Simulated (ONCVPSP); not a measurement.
# Pseudopotential generation for californium (Cf): ONCV, PBEsol, scalar-relativistic.

```
Element                 : californium
Generator               : ONCVPSP 4.0.1
Type                    : optimised norm-conserving Vanderbilt (ONCV)
Functional              : PBEsol
Relativity              : scalar-relativistic
Frozen core             : [Xe] 4f14 5d10
Valence charge          : 20
Reference configuration : 5f10 6s2 6p6 7s1.5 (charge +0.5)
Partial waves           : 6s+7s: rc 1.90 bohr, ncon 3, nbas 7, qcut 6.9 1/bohr, 2 projectors; 6p: rc 1.90 bohr, ncon 4, nbas 7, qcut 4.5 1/bohr, 2 projectors, debl 2.6 Ha; d scattering state at 0.05 Ha: rc 1.75 bohr, ncon 4, nbas 8, qcut 5.3 1/bohr, 2 projectors, debl 1.5 Ha; 5f: rc 0.95 bohr, ncon 4, nbas 8, qcut 10.1 1/bohr, 1 projector
Local potential         : polynomial inside 0.85 bohr (lpopt 1, dvloc0 3 Ha)
Core correction         : Teter function fitted to the true core (icmod 2), fcfact 0.45
```

All-electron outer shells of the reference configuration (PBEsol, scalar-relativistic, ld1.x):

```tsv
shell	level (eV)	outermost node (bohr)	outermost maximum (bohr)
6s	-59.58	0.69	1.18
6p	-27.39	0.79	1.44
5f	-7.27	0.38	0.87
7s	-6.59	1.56	3.17
```

What the tests gave:

```
Cutoffs needed             : 275 Ha and 313 Ha (the cutoffs (Ha) at which the residual kinetic energy of the hardest occupied pseudo-wave falls to 1 and 0.1 mHa per electron)
Ghost test                 : ghosts flagged at negative energy: s at -410.8 eV, p at -74.5 eV; GHOST(+) flagged for d at 40.8 eV; a true bound ghost makes a file unfit for plane-wave use
Largest excitation error   : -90 meV (all-electron minus pseudo) for 5f10 6s1 6p6 7s2, out of 4 test configurations
rms error of d²Exc/dni dnj : 4.28 mHa without and 0.84 mHa with the model core
```

Generation and tests took about 5.5 s on one core of a shared server CPU.
